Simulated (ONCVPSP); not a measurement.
## Plane-wave convergence, ONCV potential for Rn (Z = 86)

ONCVPSP 4.0.1 input, shortened (lines: element, Z, core and valence counts, functional; n l f; lmax; l rc ep ncon nbas qcut; lloc lpopt rc5 dvloc0; l nproj debl; icmod fcfact rcfact), PBEsol, scalar-relativistic:

```
  Rn 86.00   12    3  -116133      upf
    1    0    2.00
    2    0    2.00
    2    1    6.00
    3    0    2.00
    3    1    6.00
    3    2   10.00
    4    0    2.00
    4    1    6.00
    4    2   10.00
    4    3   14.00
    5    0    2.00
    5    1    6.00
    5    2   10.00
    6    0    2.00
    6    1    5.75
    3
    0    1.35    0.00    3    7    3.80
    1    2.20    0.00    4    9    4.40
    2    1.75    0.00    4    8    6.20
    3    1.70    0.20    4    7    5.80
    4    5    0.90    0.00
    0    2    3.30
    1    1    2.50
    2    3    3.50
    3    1    3.10
    0    0.00    0.00
```

Problem. For each optimised wave give the share of its norm inside rc, the residual kinetic energy above qcut (Ha) and the cutoffs (Ha) for errors of 10, 1, 0.1 and 0.01 mHa per electron.

Solution.

```json
{"wave": "6s", "norm inside rc": "0.180", "residual KE": "2.4e-02", "10 mHa": "38.3", "1 mHa": "87.6", "0.1 mHa": "112.7", "0.01 mHa": "not reached"}
{"wave": "s projector 2", "norm inside rc": "0.064", "residual KE": "5.1e-02", "10 mHa": "9.0", "1 mHa": "17.9", "0.1 mHa": "111.5", "0.01 mHa": "136.7"}
{"wave": "6p", "norm inside rc": "0.445", "residual KE": "1.5e-04", "10 mHa": "5.1", "1 mHa": "7.8", "0.1 mHa": "10.8", "0.01 mHa": "48.8"}
{"wave": "5d", "norm inside rc": "0.941", "residual KE": "8.0e-03", "10 mHa": "19.0", "1 mHa": "64.0", "0.1 mHa": "79.8", "0.01 mHa": "106.2"}
{"wave": "d projector 2", "norm inside rc": "0.117", "residual KE": "9.8e-03", "10 mHa": "19.1", "1 mHa": "35.3", "0.1 mHa": "88.2", "0.01 mHa": "101.4"}
{"wave": "d projector 3", "norm inside rc": "0.127", "residual KE": "4.8e-02", "10 mHa": "23.0", "1 mHa": "39.5", "0.1 mHa": "107.9", "0.01 mHa": "130.5"}
{"wave": "f projector 1", "norm inside rc": "0.017", "residual KE": "8.4e-04", "10 mHa": "9.2", "1 mHa": "16.3", "0.1 mHa": "51.8", "0.01 mHa": "67.6"}
```

The occupied waves need 88 Ha and 113 Ha for 1 and 0.1 mHa. Note: ghosts flagged at negative energy: s at -180.7 eV, p at -307.5 eV; GHOST(+) flagged for s at 139.8 eV. A true bound ghost makes a file unfit for plane-wave use.

Run time: the ONCVPSP run behind this took 6 s (wall time) on one thread (processor not recorded).
